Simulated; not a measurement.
A set of 12 reactions (substitution), with CCSD(T)/CBS values in kJ/mol:

```csv
reaction,ΔE
`BC(C)(C)C` + `O=CO` → `CC(C)(C)OC=O` + BH₃,51.1
`C=C[Se][GeH3]` + HI → `C=CI` + `[GeH3][SeH]`,3.3
`C[Si](O)([SiH3])Cl` + `N=C(N)O` → `CNC(=N)O` + `O[SiH]([SiH3])Cl`,77.4
`F[SiH2][CH2][AlH2]` + H₂Te → `F[SiH2]C[TeH]` + `[AlH3]`,48.5
`N=C(F)Cl` + HBr → `N=C(Cl)Br` + H–F,-4.0
`[SiH3]/N=C\[SeH]` + H–F → `F/C=N/[SiH3]` + H₂Se,10.6
`CC(N)=S` + `C=N` → `C=NC(C)=S` + NH₃,21.2
`N=C(F)Cl` + `C=N` → `C=NC(=N)F` + HCl,-40.6
`BCB(O)F` + CH₃OH → `BCOC` + `OBF`,98.1
`BC(C)(C)Cl` + H–F → `BC(C)(C)F` + HCl,47.2
`FC/C=C/Br` + H–F → `F/C=C/Br` + `CF`,67.9
`C/C=C/CCl` + `[SiH3][TeH]` → `[SiH3][Te]CCl` + `C=CC`,19.4
```

Computed with an electronic-structure code on PBE0-D4/def2-TZVP structures; ΔE is electronic, products minus reactants. CCSD(T)/CBS is the MP2 limit (def2-TZVPP, def2-QZVPP) plus CCSD(T) − MP2 in def2-TZVPP, frozen cores. This one scheme is used for every species. Double bonds are as drawn, so ΔE can hold a change between cis and trans. DFT in def2-TZVPP. B3LYP here is the variant with VWN-RPA as its local correlation; programs differ in this. Elements past krypton have def2 core potentials. For Br, Ge, I, Se, Te outer-core shells are correlated without core-valence functions, which leaves a few kJ/mol of doubt a bond. Scalar relativity is left out up to krypton. One conformer a species, not always the lowest. Close contacts that the SMILES don't draw, and that count in the energies: Cl···B 2.09 Å in `BC(C)(C)Cl`.

(1) Give the mean, mean absolute and largest difference (level minus CCSD(T)/CBS, kJ/mol) for: PBE-D4, r2SCAN-D4, PBE0-D4, B3LYP-D4, B2PLYP, PBE, MP2/def2-TZVPP, SCS-MP2/def2-TZVPP, CCSD(T)/def2-TZVPP, HF/def2-QZVPP, SCS-MP2/def2-QZVPP, HF/CBS(def2), MP2/CBS(def2), CCSD/CBS(def2). (Estimate.)

The largest T1 diagnostic in the set is 0.017, for `C=NC(C)=S` (customary mark 0.02).

CCSD(T)/CBS is a level of theory with its own doubt, and the functionals carry their triple-zeta basis error, so these figures describe this set and don't rank the functionals.

Results:

(1) The calculation gave: 
| level | mean | mean absolute | largest |
| --- | --- | --- | --- |
| PBE-D4 | 2.1 | 5.5 | -13.7 |
| r2SCAN-D4 | 1.7 | 6.4 | 16.1 |
| PBE0-D4 | 2.5 | 5.5 | 11.4 |
| B3LYP-D4 | -2.0 | 6.1 | -15.7 |
| B2PLYP | -1.3 | 6.3 | -12.5 |
| PBE | 1.7 | 7.4 | -17.5 |
| MP2/def2-TZVPP | 2.3 | 3.9 | 11.2 |
| SCS-MP2/def2-TZVPP | -1.2 | 2.6 | -5.3 |
| CCSD(T)/def2-TZVPP | 0.0 | 3.5 | 6.7 |
| HF/def2-QZVPP | -6.9 | 19.6 | -47.9 |
| SCS-MP2/def2-QZVPP | -1.0 | 1.6 | -3.5 |
| HF/CBS(def2) | -6.9 | 19.6 | -47.9 |
| MP2/CBS(def2) | 2.4 | 6.4 | 15.5 |
| CCSD/CBS(def2) | -0.5 | 2.7 | -9.1 |

Wall-clock times of runs on species here (2 to 17 atoms): PBE-D4/def2-TZVPP single point (42 runs), 0.2 to 5.5 s each on 2 to 4 threads, plus one NVIDIA H100 GPU for one of the runs; r2SCAN-D4/def2-TZVPP single point (42 runs), 0.5 to 8.5 s each on 2 to 4 threads, plus one NVIDIA H100 GPU for one of the runs; PBE0-D4/def2-TZVP relaxation (42 runs), 0.65 s to 1.9 min each on 2 to 4 threads, plus one NVIDIA H100 GPU for one of the runs; PBE0-D4/def2-TZVP vibrational analysis (37 runs), 1.2 s to 4.4 min each on 2 to 4 threads. They ran on various AMD EPYC, Arm Neoverse and Intel Xeon processors (where recorded). Some hosts and some GPUs were shared, and the program was a development build.
